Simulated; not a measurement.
C2H5GeN (`[GeH3][N]1C=C1`). The species carries charge 0 and has multiplicity 1. Geometry: relaxed with PBE0-D4/def2-TZVP.

```xyz
9

Ge    0.722    0.801   -0.847
N     0.407   -0.769    0.142
C    -0.426   -0.620    1.385
C    -1.033   -1.125    0.390
H     2.050    1.403   -0.356
H    -0.429    1.821   -0.660
H     0.844    0.404   -2.328
H    -0.293   -0.314    2.406
H    -1.841   -1.601   -0.132
```

(1) What is the dipole moment at B3LYP/def2-TZVPP? (Best estimate.)

(2) And with PBE, r2SCAN, ωB97M-V? (Best estimate.)

(3) Give the Mulliken charges with B3LYP, r2SCAN, ωB97M-V in def2-TZVPP. (Best estimate.)

## Answers

(1) The calculation gave: 1.69 D, with components (-1.48, 0.24, 0.78) D in this frame, pointing from negative to positive charge.

(2) Computed: PBE 1.64 D, r2SCAN 1.68 D, ωB97M-V 1.68 D.

(3) The program gave:
| atom | B3LYP | r2SCAN | ωB97M-V |
| --- | --- | --- | --- |
| Ge1 | 0.25 | 0.26 | 0.20 |
| N2 | -0.39 | -0.38 | -0.42 |
| C3 | -0.10 | -0.07 | -0.09 |
| C4 | -0.10 | -0.07 | -0.09 |
| H5 | -0.02 | -0.03 | 0.00 |
| H6 | -0.05 | -0.06 | -0.02 |
| H7 | -0.02 | -0.03 | 0.00 |
| H8 | 0.22 | 0.19 | 0.21 |
| H9 | 0.22 | 0.19 | 0.21 |

B3LYP here is the variant with VWN-RPA as its local correlation; programs differ in this.

Wall-clock times of runs on this molecule (9 atoms): PBE0-D4/def2-TZVPP single point, 3.1 s; B97M-V/def2-TZVPP single point, 9.5 s; wB97M-V/def2-TZVPP single point, 14 s; PBE0-D4/def2-TZVP relaxation, 22 s; PBE0-D4/def2-TZVP vibrational analysis, 2.4 min. They ran on 2 threads of Arm Neoverse V2. The hosts were shared, and the program was a development build.
